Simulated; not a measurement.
Og I, configuration [Rn] 5f14 6d10 7s2 7p6 (a chosen configuration; the ground configuration is not known).

Method: Dirac Kohn-Sham, PBE, spin-unpolarised, spherical densities, point nucleus; computed with a radial shooting solver on a logarithmic mesh with Libxc functionals.

Energy parts (hartree):
| part | energy |
|---|---|
| total | -55198.5181 |
| kinetic | 88813.0625 |
| electron-nucleus | -162344.8631 |
| Hartree | 19126.5764 |
| exchange-correlation | -793.2938 |

Orbitals (lengths in bohr, moments of r in powers of bohr; <r^-3> diverges for s and p1/2; r(max) is where P^2 peaks):
| orbital | occ. | eigenvalue (hartree) | <r> | <r^4> | <r^-3> | r(max) | small-component weight |
|---|---|---|---|---|---|---|---|
| 1s1/2 | 2 | -8263.611 | 0.008649 | 4.169e-08 | - | 0.004349 | 2.43e-01 |
| 2s1/2 | 2 | -1728.955 | 0.03558 | 4.788e-06 | - | 0.03057 | 6.08e-02 |
| 2p1/2 | 2 | -1674.087 | 0.02723 | 2.450e-06 | - | 0.01908 | 6.09e-02 |
| 2p3/2 | 4 | -1124.282 | 0.04196 | 9.235e-06 | 91050 | 0.03247 | 4.34e-02 |
| 3s1/2 | 2 | -468.8067 | 0.09574 | 0.0001777 | - | 0.08947 | 2.13e-02 |
| 3p1/2 | 2 | -445.3429 | 0.08837 | 0.0001432 | - | 0.08116 | 2.12e-02 |
| 3p3/2 | 4 | -310.8743 | 0.1147 | 0.0003713 | 25430 | 0.1069 | 1.60e-02 |
| 3d3/2 | 4 | -280.2917 | 0.09744 | 0.0002204 | 4623 | 0.08038 | 1.59e-02 |
| 3d5/2 | 6 | -259.3851 | 0.1042 | 0.0002757 | 2920 | 0.08637 | 1.50e-02 |
| 4s1/2 | 2 | -137.9749 | 0.2060 | 0.003338 | - | 0.1992 | 8.41e-03 |
| 4p1/2 | 2 | -126.9985 | 0.2019 | 0.003215 | - | 0.1940 | 8.28e-03 |
| 4p3/2 | 4 | -87.98225 | 0.2493 | 0.007214 | 7648 | 0.2406 | 6.28e-03 |
| 4d3/2 | 4 | -72.91478 | 0.2401 | 0.006692 | 1375 | 0.2266 | 6.03e-03 |
| 4d5/2 | 6 | -67.12366 | 0.2519 | 0.008013 | 833.4 | 0.2378 | 5.66e-03 |
| 4f5/2 | 6 | -47.44203 | 0.2307 | 0.006274 | 230.6 | 0.1929 | 5.30e-03 |
| 4f7/2 | 8 | -45.70918 | 0.2362 | 0.006818 | 206.3 | 0.1976 | 5.14e-03 |
| 5s1/2 | 2 | -38.16814 | 0.4044 | 0.04655 | - | 0.3948 | 3.29e-03 |
| 5p1/2 | 2 | -33.27158 | 0.4103 | 0.05046 | - | 0.3981 | 3.15e-03 |
| 5p3/2 | 4 | -21.66096 | 0.5001 | 0.1102 | 2274 | 0.4834 | 2.33e-03 |
| 5d3/2 | 4 | -15.13321 | 0.5224 | 0.1382 | 376.3 | 0.4952 | 2.08e-03 |
| 5d5/2 | 6 | -13.58856 | 0.5470 | 0.1659 | 223.4 | 0.5175 | 1.93e-03 |
| 5f5/2 | 6 | -5.75337 | 0.6066 | 0.2859 | 49.24 | 0.5420 | 1.51e-03 |
| 5f7/2 | 8 | -5.39442 | 0.6207 | 0.3137 | 43.39 | 0.5534 | 1.45e-03 |
| 6s1/2 | 2 | -8.18281 | 0.7990 | 0.6972 | - | 0.7641 | 1.08e-03 |
| 6p1/2 | 2 | -6.31368 | 0.8432 | 0.8840 | - | 0.7966 | 9.70e-04 |
| 6p3/2 | 4 | -3.53783 | 1.056 | 2.198 | 513.7 | 0.9838 | 6.39e-04 |
| 6d3/2 | 4 | -1.43156 | 1.264 | 4.990 | 63.91 | 1.119 | 4.45e-04 |
| 6d5/2 | 6 | -1.17722 | 1.345 | 6.514 | 36.10 | 1.181 | 3.94e-04 |
| 7s1/2 | 2 | -1.02112 | 1.788 | 18.64 | - | 1.611 | 2.32e-04 |
| 7p1/2 | 2 | -0.54145 | 2.084 | 37.31 | - | 1.806 | 1.67e-04 |
| 7p3/2 | 4 | -0.20079 | 2.984 | 173.1 | 50.71 | 2.462 | 7.61e-05 |

The highest occupied level is 7p3/2 at -5.464 eV. The density falls to 0.001 e/bohr^3 at r = 4.87 bohr. Summed over all electrons, <r^2> = 98.87 bohr^2, which gives a Langevin (diamagnetic) susceptibility term of -78.3 x 10^-6 cm^3/mol.

Timing: the calculation behind this needed 0.23 s of wall time on one thread (processor not recorded).
